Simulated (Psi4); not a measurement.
HOSi, charge +1, singlet, at a GFN2-xTB geometry (a state made from the parent by changing its charge); DLPNO-MP2/def2-SVP run with Psi4 1.11.

Psi4 was given this input:
```
memory 2 GB

molecule {
1 1
  O    -0.00000000   -0.00000000   -1.02917939
  Si    0.00000000    0.00000000    0.45228432
  H     0.00000000    0.00000000    1.90145462
}

set basis def2-svp

energy('dlpno-mp2')
print_variables()
```

Output, abridged:

```
    SCF Algorithm Type (re)set to DF.

  A requested method does not make use of molecular symmetry: further calculations in C1 point group.

   => Loading Basis Set <=

    Name: DEF2-SVP
    Role: ORBITAL
    Keyword: BASIS

         ---------------------------------------------------------
                                   SCF
               by Justin Turney, Rob Parrish, Andy Simmonett
                          and Daniel G. A. Smith
                              RHF Reference
         ---------------------------------------------------------

  ==> Geometry <==

    Molecular point group: c1
    Full point group: C_inf_v

    Geometry (in Angstrom), charge = 1, multiplicity = 1:

       Center              X                  Y                   Z               Mass
    ------------   -----------------  -----------------  -----------------  -----------------
         O            0.000000000000     0.000000000000    -0.987120880576    15.994914619570
         SI           0.000000000000     0.000000000000     0.494342829424    27.976926534650
         H            0.000000000000     0.000000000000     1.943513129424     1.007825032230

  Running in c1 symmetry.

  Rotational constants: A = ************  B =      0.64270  C =      0.64270 [cm^-1]
  Rotational constants: A = ************  B =  19267.78350  C =  19267.78350 [MHz]
  Nuclear repulsion =   46.563039361983513

  Charge       = 1
  Multiplicity = 1
  Electrons    = 22
  Nalpha       = 11
  Nbeta        = 11

  ==> Algorithm <==

  SCF Algorithm Type is DF.
  DIIS enabled.
  MOM disabled.
  Fractional occupation disabled.
  Guess Type is SAD.
  Energy threshold   = 1.00e-08
  Density threshold  = 1.00e-08
  Integral threshold = 1.00e-12

  ==> Primary Basis <==

  Basis Set: DEF2-SVP
    Blend: DEF2-SVP
    Number of shells: 17
    Number of basis functions: 37
    Number of Cartesian functions: 39
    Spherical Harmonics?: true
    Max angular momentum: 2

   => Loading Basis Set <=

    Name: (DEF2-SVP AUX)
    Role: JKFIT
    Keyword: DF_BASIS_SCF

  ==> Integral Setup <==

  SCF_SUBTYPE=INCORE selected. In-core MEM_DF algorithm will be used.
  Using in-core AOs.

  ==> MemDFJK: Density-Fitted J/K Matrices <==

    J tasked:                   Yes
    K tasked:                   Yes
    wK tasked:                   No
    Algorithm:                 Core
    Schwarz Cutoff:           1E-12
    Mask sparsity (%):       0.1461
    Fitting Condition:        1E-10

   => Auxiliary Basis Set <=

  Basis Set: (DEF2-SVP AUX)
    Blend: DEF2-UNIVERSAL-JKFIT
    Number of shells: 69
    Number of basis functions: 223
    Number of Cartesian functions: 268
    Spherical Harmonics?: true
    Max angular momentum: 4

  Minimum eigenvalue in the overlap matrix is 1.7589115338E-02.
  Reciprocal condition number of the overlap matrix is 5.2595151634E-03.
    Using symmetric orthogonalization.

  ==> Pre-Iterations <==

  SCF Guess: Superposition of Atomic Densities via on-the-fly atomic UHF (no occupation information).

   -------------------------
    Irrep   Nso     Nmo
   -------------------------
     A         37      37
   -------------------------
    Total      37      37
   -------------------------

  ==> Iterations <==

                           Total Energy        Delta E     RMS |[F,P]|

   @DF-RHF iter SAD:  -363.37756433027431   -3.63378e+02   0.00000e+00
   @DF-RHF iter   1:  -363.67712749701730   -2.99563e-01   1.51401e-02 DIIS/ADIIS
   @DF-RHF iter   2:  -363.63695520676970    4.01723e-02   1.88250e-02 DIIS/ADIIS
   @DF-RHF iter   3:  -363.84261887439186   -2.05664e-01   7.68809e-04 DIIS/ADIIS
   @DF-RHF iter   4:  -363.84325058417892   -6.31710e-04   1.51236e-04 DIIS/ADIIS
   @DF-RHF iter   5:  -363.84327943354924   -2.88494e-05   3.21921e-05 DIIS
   @DF-RHF iter   6:  -363.84328187943936   -2.44589e-06   1.17756e-05 DIIS
   @DF-RHF iter   7:  -363.84328225888385   -3.79444e-07   4.57389e-06 DIIS
[...]
  @DF-RHF Final Energy:  -363.84328233959991
    Total Energy =                       -363.8432823395999662
[...]
    @Boys  976   2.7251141431486900E+01   6.661274E-11
    @Boys  977   2.7251141434466248E+01   1.093293E-10
    @Boys  978   2.7251141437130261E+01   9.775785E-11
    @Boys  979   2.7251141440235941E+01   1.139651E-10
    @Boys  980   2.7251141442959156E+01   9.993033E-11
    @Boys  981   2.7251141446194101E+01   1.187086E-10
    @Boys  982   2.7251141448215872E+01   7.419033E-11
    @Boys  983   2.7251141450986637E+01   1.016752E-10
    @Boys  984   2.7251141454184527E+01   1.173488E-10
    @Boys  985   2.7251141456105465E+01   7.049019E-11
    @Boys  986   2.7251141459155278E+01   1.119150E-10
    @Boys  987   2.7251141460868396E+01   6.286410E-11
    @Boys  988   2.7251141463155580E+01   8.392983E-11
    @Boys  989   2.7251141466191168E+01   1.113931E-10
    @Boys  990   2.7251141467784830E+01   5.848056E-11
    @Boys  991   2.7251141470255664E+01   9.066902E-11
    @Boys  992   2.7251141473063910E+01   1.030506E-10
    @Boys  993   2.7251141474775828E+01   6.282004E-11
    @Boys  994   2.7251141477329476E+01   9.370793E-11
    @Boys  995   2.7251141479132574E+01   6.616597E-11
    @Boys  996   2.7251141481061705E+01   7.079082E-11
    @Boys  997   2.7251141483472043E+01   8.844909E-11
    @Boys  998   2.7251141484832868E+01   4.993642E-11
    @Boys  999   2.7251141487479408E+01   9.711669E-11
    @Boys 1000   2.7251141489282944E+01   6.618200E-11

    Boys Localizer failed.

  ==> Forming Local MO Domains <==

    Auxiliary BFs per Local MO:
      Average =   88 AUX BFs (1 atoms)
      Min     =   48 AUX BFs (1 atoms)
      Max     =  124 AUX BFs (3 atoms)

    Projected AOs per Local MO:
      Average =   37 PAOs (3 atoms)
      Min     =   37 PAOs (3 atoms)
      Max     =   37 PAOs (3 atoms)

    Local MOs per Local MO:
      Average =   11 LMOs
      Min     =   11 LMOs
      Max     =   11 LMOs

    Screened 0 of 121 LMO pairs (0.00 %)
             0 pairs met overlap criteria
             23 pairs met energy criteria

    Screened LMO pair energy =  0.000000000000

  ==> Merging LMO Domains into LMO Pair Domains <==

    Auxiliary BFs per Local MO pair:
      Average =  109 AUX BFs (2 atoms)
      Min     =   48 AUX BFs (1 atoms)
      Max     =  124 AUX BFs (3 atoms)

    Local MOs per Local MO pair:
      Average =   11 LMOs
      Min     =   11 LMOs
      Max     =   11 LMOs

    Projected AOs per Local MO pair:
      Average =   37 PAOs (3 atoms)
      Min     =   37 PAOs (3 atoms)
      Max     =   37 PAOs (3 atoms)

    Coefficient sparsity in AO -> LMO transform:   0.00 %
    Coefficient sparsity in AO -> PAO transform:   0.00 %
    Coefficient sparsity in combined transforms:   0.00 %

    Storing transformed LMO/PAO integrals in sparse format.

  ==> Transforming 3-Index Integrals to LMO/PAO basis <==

  ==> Forming Pair Natural Orbitals <==

    Natural Orbitals per Local MO pair:
      Avg:  17 NOs
      Min:   5 NOs
      Max:  26 NOs

    PNO truncation energy = -0.000001002770

  ==> Local MP2 <==

    E_CONVERGENCE = 1.00e-06
    R_CONVERGENCE = 1.00e-06

                     Corr. Energy    Delta E     Max R
  @LMP2 iter   0:  -0.281305286314 -2.813e-01  5.219e-03
  @LMP2 iter   1:  -0.289874130658 -8.569e-03  1.689e-03
  @LMP2 iter   2:  -0.290932234622 -1.058e-03  5.810e-04
  @LMP2 iter   3:  -0.291107874184 -1.756e-04  1.455e-04
  @LMP2 iter   4:  -0.291124628517 -1.675e-05  4.767e-05
  @LMP2 iter   5:  -0.291125356731 -7.282e-07  1.170e-05
  @LMP2 iter   6:  -0.291125392683 -3.595e-08  2.599e-06
  @LMP2 iter   7:  -0.291125394786 -2.103e-09  9.189e-07

  Total DLPNO-MP2 Correlation Energy:  -0.291126397556
    MP2 Correlation Energy:            -0.291125394786
    LMO Truncation Correction:          0.000000000000
    PNO Truncation Correction:         -0.000001002770

  Variable Map:
  ----------------------------------------------------------------------------
[...]
  Array Variable Map:
  ----------------------------------------------------------------------------
[...]
[...]
```
